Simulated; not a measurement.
Coupled-cluster diagnostics for C2H9B7 (relaxed from a model of closo-1,7-C2B7, whose bonding it doesn't keep).

Geometry of the singlet (r2SCAN-D4/def2-SVP):

```tsv
atom	x (Å)	y (Å)	z (Å)
B1	-1.044	-0.545	0.842
B2	0.555	1.343	-0.137
B3	1.613	0.011	-0.180
B4	-1.230	0.548	-0.564
B5	-0.894	-1.106	-0.782
B6	0.548	-1.303	0.136
B7	0.683	0.225	1.256
C8	-0.664	1.040	0.834
C9	0.413	-0.275	-1.209
H10	-1.822	-0.979	1.643
H11	0.866	2.441	-0.497
H12	-1.148	1.799	1.445
H13	2.782	-0.011	-0.428
H14	-2.056	1.140	-1.197
H15	-1.476	-1.908	-1.451
H16	1.023	-2.400	0.194
H17	1.146	0.343	2.355
H18	0.703	-0.364	-2.259
```

Correlated methods freeze 9 core orbitals. Another isomer (singlet) lies 0.73 eV lower at PBE0-D4/def2-TZVP; other spin states weren't run for this one.

Problem. Estimate the CCSD(T) correlation energy, the shares of MP2 and (T), T1 and the reference's ⟨S²⟩ for: charge 0, singlet, own geometry in def2-SVP; and the rough time on 4 threads of Intel Xeon Platinum 8375C on a shared host.

Solution. 
```csv
state,basis,correlation (eV),MP2 share (%),(T) share (%),T1,⟨S²⟩ (pure),wall time
"charge 0, singlet, own geometry",def2-SVP,-28.487,90.7,4.7,0.010,0.00 (0.00),48 s
```
Customary marks for T1 are 0.02 (closed shells), 0.045 (open shells) and about 0.05 (3d metals). T1 stays under 0.02 throughout.
